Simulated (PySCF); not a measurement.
Isomers of C2H11NSi4.

All values: PBE0/pcSseg-1 (PySCF) at GFN2-xTB geometries, gas phase, one conformer each.

Question: Rank by the highest Hirshfeld charge on any atom, highest value first.
A. `[SiH3:1][C:2]#[C:3][SiH2:4][N:5]([SiH3:6])[SiH3:7]` with C3–Si4–N5–Si6 -27°
B. `[CH2:1]=[N:2][Si@H:3]1[CH2:4][SiH2:5][SiH2:6][SiH2:7]1` with C1–N2–Si3–C4 131°, N2–Si3–C4–Si5 144°, Si3–C4–Si5–Si6 -34°, C4–Si5–Si6–Si7 20°, Si5–Si6–Si7–Si3 -3°
C. `[N:1]#[C:2][CH2:3][Si@@H:4]([SiH3:5])[SiH2:6][SiH3:7]` with C2–C3–Si4–Si5 53°, C3–Si4–Si6–Si7 45°

Answer: A (+0.388 e), B (+0.298 e), C (+0.226 e).

Question: Rank by the lowest Hirshfeld charge on any atom, highest value first.
A. `[SiH3:1][C:2]#[C:3][SiH2:4][N:5]([SiH3:6])[SiH3:7]` with C3–Si4–N5–Si6 -27°
B. `[N:1]#[C:2][SiH2:3][SiH2:4][CH2:5][SiH2:6][SiH3:7]` with C2–Si3–Si4–C5 25°, Si3–Si4–C5–Si6 62°, Si4–C5–Si6–Si7 176°
C. `[CH2:1]=[N:2][Si@H:3]1[CH2:4][SiH2:5][SiH2:6][SiH2:7]1` with C1–N2–Si3–C4 131°, N2–Si3–C4–Si5 144°, Si3–C4–Si5–Si6 -34°, C4–Si5–Si6–Si7 20°, Si5–Si6–Si7–Si3 -3°

Answer: B (-0.241 e), C (-0.252 e), A (-0.347 e).

Question: Rank by the lowest IAO charge on any atom, lowest value first.
A. `[N:1]#[C:2][SiH2:3][SiH2:4][CH2:5][SiH2:6][SiH3:7]` with C2–Si3–Si4–C5 25°, Si3–Si4–C5–Si6 62°, Si4–C5–Si6–Si7 176°
B. `[N:1]#[C:2][CH2:3][Si@@H:4]([SiH3:5])[SiH2:6][SiH3:7]` with C2–C3–Si4–Si5 53°, C3–Si4–Si6–Si7 45°
C. `[SiH3:1][C:2]#[C:3][SiH2:4][N:5]([SiH3:6])[SiH3:7]` with C3–Si4–N5–Si6 -27°
D. `[CH2:1]=[N:2][Si@H:3]1[CH2:4][SiH2:5][SiH2:6][SiH2:7]1` with C1–N2–Si3–C4 131°, N2–Si3–C4–Si5 144°, Si3–C4–Si5–Si6 -34°, C4–Si5–Si6–Si7 20°, Si5–Si6–Si7–Si3 -3°

Answer: C (-1.041 e), D (-0.815 e), A (-0.794 e), B (-0.552 e).

All values together:

```
                         SMILES  μ (D)  HOMO (eV)  LUMO (eV)  lowest IAO charge (e)  highest IAO charge (e)  lowest Hirshfeld charge (e)  highest Hirshfeld charge (e)
   N#C[SiH2][SiH2]C[SiH2][SiH3]   3.52      -8.42      -0.98             -0.794 (C)             +0.479 (Si)                   -0.241 (C)                   +0.288 (Si)
N#CC[Si@@H]([SiH3])[SiH2][SiH3]   4.03      -8.45      -1.37             -0.552 (C)             +0.336 (Si)                   -0.238 (N)                   +0.226 (Si)
 [SiH3]C#C[SiH2]N([SiH3])[SiH3]   0.45      -7.48      -0.93             -1.041 (N)             +0.904 (Si)                   -0.347 (N)                   +0.388 (Si)
 C=N[Si@H]1C[SiH2][SiH2][SiH2]1   1.74      -7.02      -1.09             -0.815 (C)             +0.761 (Si)                   -0.252 (C)                   +0.298 (Si)
```

Conformers: `[N:1]#[C:2][SiH2:3][SiH2:4][CH2:5][SiH2:6][SiH3:7]` with C2–Si3–Si4–C5 25°, Si3–Si4–C5–Si6 62°, Si4–C5–Si6–Si7 176°; `[N:1]#[C:2][CH2:3][Si@@H:4]([SiH3:5])[SiH2:6][SiH3:7]` with C2–C3–Si4–Si5 53°, C3–Si4–Si6–Si7 45°; `[SiH3:1][C:2]#[C:3][SiH2:4][N:5]([SiH3:6])[SiH3:7]` with C3–Si4–N5–Si6 -27°; `[CH2:1]=[N:2][Si@H:3]1[CH2:4][SiH2:5][SiH2:6][SiH2:7]1` with C1–N2–Si3–C4 131°, N2–Si3–C4–Si5 144°, Si3–C4–Si5–Si6 -34°, C4–Si5–Si6–Si7 20°, Si5–Si6–Si7–Si3 -3°.

Run times: 4 timed runs behind this (PBE0/pcSseg-1 NMR shielding; inputs of 18 atoms) took 37 to 70 s of wall time each, on one thread of Arm Neoverse N1 or Arm Neoverse V1 (where recorded). Some hosts were shared with other jobs, which can slow a run.
